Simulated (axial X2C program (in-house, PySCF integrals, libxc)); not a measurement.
## Worked dissociation energy of TsF: MP2, two-component

Computed with an in-house all-electron X2C program for linear molecules (integrals from PySCF). Two-component (2c) means X2C with spin–orbit coupling and atomic mean-field two-electron Coulomb and Gaunt terms. Basis: Ts dyall-v2z [12s14p10d6f], F dyall-v2z [5s4p1d] (cores contracted in-house); Gaussian nuclei, density fitting, unrestricted open shells. Masses: Ts 294 u (mass number), F 18.998 u.

Molecular state: Ω = 0 (closed shell).

Correlated methods: 24 electrons correlated (number of frozen shells: Ts 6 s, 5 p, 3 d, 2 f; F 1 s), 116 virtual spin orbitals or spinors in MP2.

```
E(Ts) (2M_J = 3) : -53390.426483 hartree
E(F) (2M_J = 3)  : -99.656159 hartree
E(TsF) at Re     : -53490.183393 hartree
ωe               : 451.9 cm⁻¹
ωexe             : 1.64 cm⁻¹
```

Problem. Work out De and D0.

Solution. De = -53390.426483 + (-99.656159) − (-53490.183393) = 0.10075 hartree = 2.742 eV. The zero-point energy is ωe/2 − ωexe/4 = 226 cm⁻¹ = 0.028 eV, so D0 = 2.714 eV.

One determinant describes the state; a PBE0 search over occupations chose it and may have missed a lower one. Closed shells are restricted here (equal orbitals for both partners); the stretched side of such a curve lies too high. De is counted from the lowest determinant-based energies of the atoms at the same level, without counterpoise correction.

Each atomic determinant is the lowest at this level and need not be a pure J level. Totals compare only within one Hamiltonian and basis.

A run of the calculation behind this (2 atoms in its input) needed 3.7 s (wall time) on one thread of Intel Xeon at 2.3 GHz. The host was shared, so the time is rough.
